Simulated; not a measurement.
The B1–H2 bond of CH7BO (SMILES B.CO) is stretched (multiplicity 1, the rest rigid).
Geometry at rest (charge 0, multiplicity 1):
```json
[
 {"atom": "B", "x (Å)": "-1.2861", "y (Å)": "-0.2823", "z (Å)": "-0.5995"},
 {"atom": "H", "x (Å)": "-1.7088", "y (Å)": "-0.7520", "z (Å)": "0.4302"},
 {"atom": "H", "x (Å)": "-1.5722", "y (Å)": "0.8701", "z (Å)": "-0.7846"},
 {"atom": "H", "x (Å)": "-1.3685", "y (Å)": "-1.0016", "z (Å)": "-1.5600"},
 {"atom": "C", "x (Å)": "0.7950", "y (Å)": "0.5093", "z (Å)": "0.8131"},
 {"atom": "O", "x (Å)": "0.3680", "y (Å)": "-0.2163", "z (Å)": "-0.3603"},
 {"atom": "H", "x (Å)": "0.3460", "y (Å)": "0.0755", "z (Å)": "1.7062"},
 {"atom": "H", "x (Å)": "0.4384", "y (Å)": "1.5256", "z (Å)": "0.6783"},
 {"atom": "H", "x (Å)": "1.8823", "y (Å)": "0.4912", "z (Å)": "0.8649"},
 {"atom": "H", "x (Å)": "0.6992", "y (Å)": "-1.1226", "z (Å)": "-0.3330"}
]
```

Correlated levels freeze the cores.

Codes used: the program. Each number belongs to the level named beside it.

FIC-MRCISD+Q on CASSCF(2,2)/cc-pVDZ, total energies (hartree):

```json
[
 {"R (Å)": "1.208", "CASSCF": "-141.470176", "MRCISD": "-141.897547", "weight c² of the reference": "0.88433"},
 {"R (Å)": "2.114", "CASSCF": "-141.389498", "MRCISD": "-141.808428", "weight c² of the reference": "0.88527"},
 {"R (Å)": "3.866", "CASSCF": "-141.320465", "MRCISD": "-141.734987", "weight c² of the reference": "0.88606"}
]
```

**Question.** Add the Davidson correction (E_MRCISD − E_CASSCF)(1 − c²)/c² and give the energies above the first point at the three levels.

**Answer.** 
Corrections (hartree): -0.055901, -0.054293, -0.053305. Above the first point (kcal/mol):
- R = 2.114 Å: CASSCF 50.6, MRCISD 55.9, with the correction 56.9
- R = 3.866 Å: CASSCF 93.9, MRCISD 102.0, with the correction 103.6
